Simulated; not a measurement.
All-electron atom: Os3+ in [Xe] 4f14 5d3 6p2 (not the ground configuration).

Calculated with a radial shooting solver on a logarithmic mesh with Libxc functionals: scalar-relativistic Kohn-Sham, LDA (Slater exchange, VWN5 correlation), spin-polarised, spherical densities, finite nucleus; open shells are filled with parallel spins first (spin-orbit coupling, left out, can overturn this in heavy ions); Fermi nuclear charge, rms radius 5.4126 fm.

Energy parts (hartree):
total: -17237.8860
kinetic: 19093.3881
electron-nucleus: -42613.5848
Hartree: 6609.2933
exchange-correlation: -326.9826

Orbitals (lengths in bohr, moments of r in powers of bohr):
| orbital | occ. | eigenvalue (hartree) | <1/r> |
|---|---|---|---|
| 1s up | 1 | -2713.086 | 90.35 |
| 1s down | 1 | -2713.084 | 90.35 |
| 2s up | 1 | -473.8729 | 21.15 |
| 2s down | 1 | -473.8644 | 21.15 |
| 2p up | 3 | -413.1236 | 19.05 |
| 2p down | 3 | -413.1159 | 19.05 |
| 3s up | 1 | -111.4384 | 7.838 |
| 3s down | 1 | -111.4337 | 7.838 |
| 3p up | 3 | -93.59263 | 7.208 |
| 3p down | 3 | -93.58762 | 7.208 |
| 3d up | 5 | -73.58424 | 6.803 |
| 3d down | 5 | -73.57743 | 6.803 |
| 4s up | 1 | -24.70180 | 3.346 |
| 4s down | 1 | -24.69221 | 3.346 |
| 4p up | 3 | -18.84331 | 3.033 |
| 4p down | 3 | -18.83349 | 3.033 |
| 4d up | 5 | -11.55878 | 2.707 |
| 4d down | 5 | -11.54699 | 2.708 |
| 4f up | 7 | -3.45750 | 2.242 |
| 4f down | 7 | -3.43901 | 2.249 |
| 5s up | 1 | -4.90292 | 1.347 |
| 5s down | 1 | -4.83594 | 1.355 |
| 5p up | 3 | -3.38142 | 1.152 |
| 5p down | 3 | -3.29941 | 1.160 |
| 5d up | 3 | -1.61980 | 0.8452 |
| 5d down | 0 | -1.51547 | 0.8539 |
| 6p up | 2 | -0.98481 | 0.4632 |
| 6p down | 0 | -0.88716 | 0.4477 |

The highest occupied level is 6p up at -26.798 eV. The configuration is held as typed, so some empty levels lie below it. The electron density at the nucleus is 1.782e+06 e/bohr^3 (large components only). The density falls to 0.001 e/bohr^3 at r = 4.19 bohr.

Cost: the calculation behind this took 0.25 s of wall time on one thread of AMD EPYC 7R43. The host was shared with other jobs, which can slow a run.
